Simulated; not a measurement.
Two isomers of C3H8OSi: A = `C=CO[SiH2]C`, B = `OC1([SiH3])CC1`.

Gas-phase electronic energies from the program, PBE0-D4/def2-TZVP geometries. CCSD(T)/CBS is the MP2 limit (def2-TZVPP, def2-QZVPP) plus CCSD(T) − MP2 in def2-TZVPP, frozen cores. DFT in def2-TZVPP. B3LYP here is the variant with VWN-RPA as its local correlation; programs differ in this. One conformer a species, not always the lowest.

**Question.** Which isomer does CCSD(T)/CBS put lower? Give the gap. (Estimate.)

**Answer.** Computed: A, by 43.4 kcal/mol.

**Question.** Give E(B) − E(A) in kcal/mol with PBE-D4, CCSD/def2-TZVPP, PBE0-D4, r2SCAN-D4, B3LYP-D4, B2PLYP, ωB97M-V. (An estimate is asked.)

**Answer.** The calculation gave: PBE-D4 39.3, CCSD/def2-TZVPP 43.1, PBE0-D4 38.8, r2SCAN-D4 42.6, B3LYP-D4 45.6, B2PLYP 45.1, ωB97M-V 42.1. None reverses the order clearly.

Largest T1 diagnostic: 0.012.

In def2-TZVPP, CCSD(T) changes the Hartree–Fock value by −5.9 kcal/mol (the triples alone add −0.2 kcal/mol) and MP2 changes it by −7.3 kcal/mol.

Wall-clock times of runs on species here: CCSD(T)/def2-TZVPP single point (2 runs), 25 s to 1.8 min each. They ran on 2 to 4 threads of AMD EPYC 7R13 or Intel Xeon Platinum 8488C, plus one NVIDIA H100 GPU for one of the runs. Shared hosts and GPUs; development build.
